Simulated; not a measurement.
Question: Species: Fr LXXIII. Configuration: [Ne] 3s2 3p3. All-electron calculation, non-relativistic Kohn-Sham, PBE, spin-polarised, spherical densities, point nucleus; open shells are filled with parallel spins first (spin-orbit coupling, left out, can overturn this in heavy ions); relativity is left out, which matters for an element this heavy. Program: a radial shooting solver on a logarithmic mesh with Libxc functionals. Some entries of the table are withheld. Estimate them.

orbital,occ.,eigenvalue (hartree),<1/r> (bohr^-1),<r^2> (bohr^2)
1s up,1,-3516.206,86.46,0.0004036
1s down,1,-3515.738,86.47,0.0004036
2s up,1,(1),20.71,0.006070
2s down,1,(2),20.71,0.006063
2p up,3,-765.7752,(3),0.004452
2p down,3,-765.2772,(4),0.004450
3s up,1,-325.8653,(5),0.03219
3s down,1,-324.3451,(6),0.03228
3p up,3,-319.5285,8.757,0.02888
3p down,0,-317.9720,8.751,0.02895

Answer: 
(1) 2s up eigenvalue (hartree): -782.2844
(2) 2s down eigenvalue (hartree): -781.9285
(3) 2p up <1/r> (bohr^-1): 20.69
(4) 2p down <1/r> (bohr^-1): 20.69
(5) 3s up <1/r> (bohr^-1): 8.805
(6) 3s down <1/r> (bohr^-1): 8.788

Run time: the run behind this took 0.08 s on one thread (processor not recorded).
